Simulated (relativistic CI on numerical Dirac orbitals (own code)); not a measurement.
Calculated levels, Mt³²⁺

These numbers are calculated, not measured: Dirac-Coulomb-Breit CI, separate exchange-only KLI orbitals for each configuration, model QED (radiative potential, 1s self-energy scaled to tabulated hydrogen-like ionisation energies), unscaled Slater integrals (own radial code, finite nucleus).

Configurations in the expansion (outside the closed core [Kr] 4d10): 4f14 5s2 5p6 5d9, 4f14 5s2 5p6 5d8 5f, 4f14 5s2 5p5 5d10, 4f14 5s2 5p6 5d8 6s, 4f14 5s2 5p6 5d8 5g, 4f14 5s2 5p5 5d9 5f, 4f14 5s 5p6 5d10, 4f14 5s2 5p6 5d7 5f 6s, 4f14 5s2 5p6 5d8 6p, 4f14 5s2 5p5 5d9 5g, 4f14 5s 5p6 5d9 5f, 4f14 5s2 5p6 5d7 6s 6p, 4f14 5s2 5p6 5d8 6d, 4f14 5s2 5p6 5d7 5f 5g, 4f14 5s2 5p5 5d9 6s, 4f14 5s2 5p6 5d8 6f, 4f14 5s2 5p6 5d8 7s, 4f14 5s2 5p6 5d8 7p, 4f13 5s2 5p6 5d10, 4f14 5p6 5d10 5f, 4f14 5p6 5d10 6p, 4f14 5s2 5p6 5d7 6s2, 4f14 5s2 5p6 5d6 5f 6s2, 4f14 5s2 5p6 5d6 5g 6s2, 4f14 5s2 5p5 5d7 5f 6s2, 4f14 5p6 5d10 6s, 4f14 5p5 5d10 5f 6s. Double excitations out of closed p, d and f shells are left out; levels of such configurations are missing from the list, as are those of other unlisted configurations, and high levels can miss mixing partners.

The lowest level is 4f14 5s2 5p6 5d9 2D_5/2, with 100 % of that term; Hund's rules for 4f14 5s2 5p6 5d9 give 2D with J = 5/2, in agreement.

```tsv
No.	Configuration	Term	J	E (cm⁻¹)	%	Next component (%)	jj configuration (%)
1	4f14 5s2 5p6 5d9	2D	5/2	0	100		5d5/2^5 (100)
2	4f14 5s2 5p6 5d9	2D	3/2	253094	100		5d3/2^3 5d5/2^6 (100)
3	4f14 5s2 5p5 5d10	2P°	3/2	1480318	30	24 4f14 5s2 5p6 5d8 5f 4P°	5d5/2^4 5f5/2 (66)
4	5d8(3F) 5f	4D°	5/2	1485787	27	27 4F°	5d5/2^4 5f5/2 (99)
5	5d8(3F) 5f	4F°	7/2	1496952	43	17 4D°	5d5/2^4 5f5/2 (91)
6	5d8(3F) 5f	2I°	13/2	1514232	43	33 4I°	5d5/2^4 5f5/2 (99)
7	5d8(3F) 5f	4G°	9/2	1517107	35	21 4F°	5d5/2^4 5f5/2 (94)
8	5d8(1D) 5f	2F°	5/2	1517627	38	19 4D°	5d5/2^4 5f5/2 (91)
9	4f14 5s2 5p5 5d10	2P°	3/2	1520306	40	17 4f14 5s2 5p6 5d8 5f 2P°	5p3/2^3 (40)
10	5d8(3F) 5f	4H°	11/2	1525882	39	26 2H°	5d5/2^4 5f5/2 (95)
11	5d8(1D) 5f	2G°	7/2	1537753	32	23 4F°	5d5/2^4 5f5/2 (91)
12	5d8(1D) 5f	2D°	3/2	1539905	50	21 4D°	5d5/2^4 5f5/2 (94)
13	5d8(1D) 5f	2H°	9/2	1552625	37	23 2G°	5d5/2^4 5f5/2 (95)
14	5d8(3P) 5f	4D°	1/2	1556043	46	45 2P°	5d5/2^4 5f5/2 (93)
15	5d8(3F) 5f	4I°	15/2	1561112	83	16 2K°	5d5/2^4 5f7/2 (99)
16	5d8(3F) 5f	2P°	1/2	1563415	50	24 2S°	5d5/2^4 5f7/2 (92)
17	5d8(3F) 5f	2G°	9/2	1566596	54	28 4F°	5d5/2^4 5f7/2 (92)
18	5d8(3F) 5f	4H°	13/2	1573237	68	28 2I°	5d5/2^4 5f7/2 (99)
19	5d8(3F) 5f	2F°	7/2	1585473	47	22 2G°	5d5/2^4 5f7/2 (92)
20	5d8(1D) 5f	2H°	11/2	1590159	47	43 4G°	5d5/2^4 5f7/2 (95)
21	5d8(1S) 5f	2F°	5/2	1594186	45	18 4G°	5d5/2^4 5f5/2 (77)
22	5d8(1D) 5f	2G°	9/2	1611488	45	36 4F°	5d5/2^4 5f7/2 (96)
23	5d8(3F) 5f	4G°	11/2	1624564	50	40 2H°	5d5/2^4 5f7/2 (98)
24	5d8(1D) 5f	2D°	5/2	1628922	41	30 2F°	5d5/2^4 5f7/2 (76)
25	5d8(1D) 5f	2P°	3/2	1634889	40	28 2D°	5d5/2^4 5f7/2 (90)
26	5d8(1G) 5f	2D°	3/2	1644983	27	27 4S°	5d5/2^4 5f7/2 (57)
27	5d8(3F) 5f	4G°	7/2	1663024	29	24 2G°	5d5/2^4 5f7/2 (59)
28	5d8(1G) 5f	2F°	5/2	1664825	24	24 4F°	5d5/2^4 5f7/2 (62)
29	5d8(1S) 5f	2F°	7/2	1667706	46	25 4D°	5d5/2^4 5f7/2 (96)
30	5d8(3P) 5f	4F°	3/2	1726056	77	14 2D°	5d3/2^3 5d5/2^5 5f5/2 (96)
31	5d8(3F) 5f	4D°	1/2	1742119	45	30 4P°	5d3/2^3 5d5/2^5 5f5/2 (96)
32	5d8(3P) 5f	4F°	5/2	1746134	37	30 4G°	5d3/2^3 5d5/2^5 5f5/2 (92)
33	5d8(3F) 6s	4F	9/2	1757361	86	14 2G	5d5/2^4 6s (99)
34	5d8(3F) 5f	4D°	3/2	1757366	36	29 2P°	5d3/2^3 5d5/2^5 5f5/2 (94)
35	5d8(3F) 5f	4I°	11/2	1758129	62	23 2I°	5d3/2^3 5d5/2^5 5f5/2 (98)
36	5d8(3F) 5f	4H°	9/2	1760348	46	32 2G°	5d3/2^3 5d5/2^5 5f5/2 (96)
37	5d8(3F) 5f	4H°	7/2	1763699	34	24 4G°	5d3/2^3 5d5/2^5 5f5/2 (96)
38	5d8(1G) 5f	2K°	13/2	1774935	78	12 2I°	5d3/2^3 5d5/2^5 5f5/2 (98)
39	5d8(3F) 6s	2F	7/2	1775412	59	25 4F	5d5/2^4 6s (99)
40	5d8(3P) 5f	2G°	9/2	1781182	33	23 2H°	5d3/2^3 5d5/2^5 5f5/2 (95)
41	5d8(1G) 5f	2D°	5/2	1783225	39	26 4F°	5d3/2^3 5d5/2^5 5f5/2 (94)
42	5d8(1D) 6s	2D	5/2	1783897	47	45 4P	5d5/2^4 6s (100)
43	5d8(3P) 5f	4D°	1/2	1787520	58	26 4P°	5d3/2^3 5d5/2^5 5f5/2 (81)
44	5d8(1D) 6s	2D	3/2	1792776	50	32 2P	5d5/2^4 6s (100)
45	5d8(1G) 5f	2F°	7/2	1793780	47	25 2G°	5d3/2^3 5d5/2^5 5f5/2 (88)
```

Energies count from the lowest computed level; ° marks odd parity. Percentages are summed over parent terms; the parents shown are those of the largest component, closed shells are left out there. Filled j subshells are mostly left out of the jj labels.

The mean weight of the leading LS term, summed over parents, in these 45 levels is 49 %, and that of the leading jj configuration (from the same eigenvectors) 90 %, so jj coupling describes them better and the LS labels are nominal.

At this charge energies of transitions that change n are usually good to better than 1 %, and those within a shell (Δn = 0) to a few per cent.

LS names give the leading component of a level, which can be under half, so a name can repeat, a term be missing and a line seem to break the LS rules.

The calculation behind this took 7.6 s on one thread of Intel Xeon 6975P-C (Granite Rapids). The host was shared with other jobs, which can slow a run.
